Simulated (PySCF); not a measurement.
Geometry:
| atom | x (Å) | y (Å) | z (Å) |
| --- | --- | --- | --- |
| Zr1 | 0.135 | 0.149 | -1.700 |
| C2 | -0.330 | -0.593 | 0.619 |
| S3 | -1.926 | -0.200 | 1.216 |
| C4 | -1.665 | 1.442 | 1.909 |
| C5 | 0.862 | 0.180 | 0.671 |
| C6 | 1.866 | -0.519 | -0.048 |
| C7 | 1.302 | -1.714 | -0.545 |
| C8 | -0.056 | -1.762 | -0.144 |
| H9 | -2.644 | 1.759 | 2.292 |
| H10 | -1.338 | 2.147 | 1.132 |
| H11 | -0.948 | 1.414 | 2.742 |
| H12 | 0.983 | 1.146 | 1.156 |
| H13 | 2.887 | -0.176 | -0.212 |
| H14 | 1.811 | -2.455 | -1.161 |
| H15 | -0.774 | -2.544 | -0.385 |
| Cl16 | 1.809 | 0.139 | -3.353 |
| Cl17 | -0.311 | 2.456 | -1.352 |
| Cl18 | -1.718 | -0.852 | -2.759 |

Geometry: PBE0-D3(BJ)/def2-SVP; GIAO shifts from PySCF 2.14.0 with density-fitted response routines, gas phase, scalar relativity only through the core potential, averaged over equivalent atoms.

At KT2/pcSseg-1 (def2-TZVP on Zr) (273 basis functions, 120 s wall time on 1 thread of an Arm Neoverse V2, shared host):
| atoms | δ (ppm) |
| --- | --- |
| C2 | 126.7 |
| C6/C7 | 111.0 |
| C5/C8 | 105.0 |
| C4 | 18.5 |
| S3 | 32.9 |
| H13/H14 | 6.24 |
| H12/H15 | 6.11 |
| H9/H10/H11 | 2.54 |
| Cl16/Cl17/Cl18 | 475.6 |

References, each an isolated molecule treated in the same way: 13C (σref 183.22) and 1H (σref 31.18) vs TMS; 33S (σref 518.69) against CS2; HCl for 35Cl (σref 942.74).

Task: Predict the values at PBE0/pcSseg-1 (def2-TZVP on Zr) on the same geometry.

Result: 
```tsv
atoms	δ at PBE0/pcSseg-1 (def2-TZVP on Zr)	change
C2	136.1	+9.4
C6/C7	120.4	+9.4
C5/C8	114.3	+9.3
C4	17.8	-0.7
S3	-0.5	-33.4
H13/H14	6.43	+0.19
H12/H15	6.33	+0.22
H9/H10/H11	2.52	-0.02
Cl16/Cl17/Cl18	442.3	-33.3
```

Scale: 13C (184.41 ppm), 1H (31.27 ppm) against TMS; 33S (495.66 ppm) against CS2; HCl for 35Cl (943.27 ppm) (reference shieldings calculated alike).

The largest change is at S3 (sulfur bonded to 2 C). Cost: 273 basis functions, 2.3 min wall time on 1 thread of an Arm Neoverse V2, shared host. The order of the carbon signals is the same at both levels.

Zr is described by an effective core potential, so it has no shielding of its own here; spin–orbit effects on the atoms bonded to it, which can be large, are absent, and the values of these neighbours are rough. The averaged Cl atoms aren't alike in the static structure (σ from 396 to 523 ppm); the average presumes fast exchange among these sites.
